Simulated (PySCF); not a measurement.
The multiplicity was assumed; other spin states weren't computed. def2 core potentials replace the inner electrons of W.

B3LYP has the VWN-RPA correlation part, as in Gaussian. Delta-SCF ions had no search for a lower state. Excitations are Tamm–Dancoff values on a coarser integration grid. The basis has no diffuse functions, so Rydberg states are missing or too high.

## W2O6 started as a ring (charge 0, multiplicity 1)

The numbers are results of B3LYP-D3(BJ)/def2-SVP // PBE-D3(BJ)/def2-SVP run with PySCF, not measurements.

- HOMO: -9.57 eV
- dipole moment: 0.00 D
- LUMO: -5.40 eV
- HOMO–LUMO gap: 4.16 eV
- S1 excitation (TDA): 3.03 eV
- S1 oscillator strength: 0.000
- T1 excitation (TDA): 2.95 eV
- S1–T1 gap (TDA): 0.08 eV
- vertical ionisation energy (Delta-SCF): 11.56 eV
- adiabatic ionisation energy (no zero-point term): 11.54 eV
- hole reorganisation energy (four-point): 0.053 eV
- vertical electron affinity (Delta-SCF): 3.43 eV
- adiabatic electron affinity (no zero-point term): 3.47 eV
- electron reorganisation energy (four-point): 0.231 eV
- total energy: -585.5487 Ha
- cost: about 2.5 core-minutes (a rough figure)

```xyz
8

W      1.4549     0.0014    -0.0001
W     -1.4549    -0.0014     0.0001
O     -0.0013     1.2873     0.0021
O      0.0014    -1.2873    -0.0021
O      2.4492    -0.0001     1.4095
O      2.4489     0.0044    -1.4099
O     -2.4489    -0.0044     1.4099
O     -2.4492     0.0001    -1.4095
```
Charge 0, spin multiplicity 1.
